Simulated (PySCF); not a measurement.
C₃H₉B, singlet, geometry from GFN2-xTB; PySCF with CCSD/STO-3G.

This input is right and runs as meant.

Here is a job for PySCF.
```python
from pyscf import gto, scf, cc

mol = gto.Mole()
mol.atom = '''
    B     0.000011    0.000265    0.000368
    C     1.526233   -0.148233   -0.370683
    H     1.837628   -1.191716   -0.340873
    H     2.141736    0.362178    0.370156
    H     1.791906    0.250783   -1.346705
    C    -0.550142   -0.622278    1.341599
    H    -1.311379   -1.371296    1.124130
    H    -1.048682    0.134363    1.946360
    H     0.207890   -1.095705    1.960904
    C    -0.976066    0.770665   -0.970706
    H    -1.997908    0.852717   -0.608273
    H    -1.009992    0.277987   -1.942191
    H    -0.611403    1.778441   -1.166611
'''
mol.basis = 'sto-3g'
mol.charge = 0
mol.spin = 0
mol.verbose = 5
mol.build()

mf = scf.RHF(mol)
mf.kernel()

mycc = cc.CCSD(mf)
mycc.kernel()
print('E(CCSD) = %.10f' % mycc.e_tot)
mf.analyze()
```

It converges to -142.11036 Eh.

Edit:
```diff
 mol.atom = '''
-    B     0.000011    0.000265    0.000368
-    C     1.526233   -0.148233   -0.370683
-    H     1.837628   -1.191716   -0.340873
-    H     2.141736    0.362178    0.370156
-    H     1.791906    0.250783   -1.346705
-    C    -0.550142   -0.622278    1.341599
-    H    -1.311379   -1.371296    1.124130
-    H    -1.048682    0.134363    1.946360
-    H     0.207890   -1.095705    1.960904
-    C    -0.976066    0.770665   -0.970706
-    H    -1.997908    0.852717   -0.608273
-    H    -1.009992    0.277987   -1.942191
-    H    -0.611403    1.778441   -1.166611
+B     0.00001088    0.00026539    0.00036792
+C     1.52623309   -0.14823315   -0.37068251
+H     1.83762844   -1.19171630   -0.34087316
+H     1.79190592    0.25078287   -1.34670484
+C    -0.55014221   -0.62227830    1.34159877
+H    -1.31137926   -1.37129600    1.12412977
+H    -1.04868172    0.13436281    1.94635953
+H     0.20789011   -1.09570452    1.96090406
+C    -0.97606596    0.77066511   -0.97070561
+H    -1.99790782    0.85271732   -0.60827282
+H    -1.00999230    0.27798673   -1.94219118
+H    -0.61140315    1.77844063   -1.16661060
 '''
```

Task: What happens when this is run?

Result: The line of atom 4 (H) was lost. The program stops before any SCF cycle: `RuntimeError: Electron number 31 and spin 0 are not consistent`.

Edit:
```diff
 mf = scf.RHF(mol)
+mf.max_cycle = 2
 mf.kernel()
```

Task: What happens when this is run?

Result: The correlated step ran on an unconverged SCF. The run doesn't converge: `SCF not converged.`.

Edit:
```diff
 mol.spin = 0
+mol.unit = 'Bohr'
 mol.build()
```

Task: What happens when this is run?

Result: unit='Bohr' was typed over coordinates in ångström. The run ends without an error, but with the wrong result: -132.41752 Eh against -142.11036 Eh for the correct input (9.69 Eh). Signs: nuclear repulsion 212.68 Eh in place of 112.54 Eh.

Edit:
```diff
 mf = scf.RHF(mol)
+mf.max_cycles = 200
+mf.conv_tol = 1e-2
 mf.kernel()
```

Task: Predict the outcome of the edited job.

Result: mf.max_cycles is no attribute (max_cycle is), and conv_tol is loose. The run ends without an error and gives nearly the same energy, 5.5 µEh from the correct input's -142.11036 Eh.
